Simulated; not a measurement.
Input (B3LYP-D3(BJ)/def2-TZVP):

Input:
```yaml
crystal:
  periodic: [false, false, false]
  atoms:
    - {symbol: Li, position_ang: [0.00040832, 0.01473203, -1.51649392]}
    - {symbol: Na, position_ang: [-0.00426859, -0.01745562, 1.54260806]}
basis:
  gaussian:
    orbitals: def2-TZVP
hamiltonian:
  xc: b3lyp
  dispersion: d3bj
total_charge: 1
magnetization: {spin_polarized: true, initial_magnetization: 1}
relax: {f_tol: 0.002, max_steps: 150}
```

End of the output:

```
mean field -4615.62304616 eV, -169.6210183646 hartree, gradient 1.1e-5 eV, S^2 0.750005; 0 other end points of the search recorded, 0 dependent functions left out
the calculation of the forces begins
reference -4615.62334085 eV, -169.6210291943 hartree; 7, 6 occupied and 39, 40 virtual orbitals, 406 factors
relax step   7: F+E_penalty+E_count = -4615.88610474 eV  Δ(F+E_penalty+E_count) = -2.415e-6 eV  max|allowed force component| = 8.264e-5 eV/Å  Δτ_max = 0.0007 Å  (19 SCF iters, accepted)
integrals: 0.01 GiB planned
406 factors; their error is unknown
mean field: 0.12 GiB planned
mean field evaluation 64: about -4615.6230 eV, gradient 6.8e-5 eV
mean field -4615.62304616 eV, -169.6210183646 hartree, gradient 1.1e-5 eV, S^2 0.750005; 1 other end points of the search recorded, 0 dependent functions left out
the calculation of the forces begins
reference -4615.62334085 eV, -169.6210291943 hartree; 7, 6 occupied and 39, 40 virtual orbitals, 406 factors
Total energy: -4615.88639943 eV, -169.6306964188 hartree
Atom 0 at     0.000922     0.018265    -1.852263 Å, force     0.000000     0.000001    -0.000083 eV/Å
Atom 1 at    -0.004782    -0.020989     1.878377 Å, force    -0.000000    -0.000001     0.000083 eV/Å
Dipole moment:     0.001469     0.010112    -0.961021 e Å
```
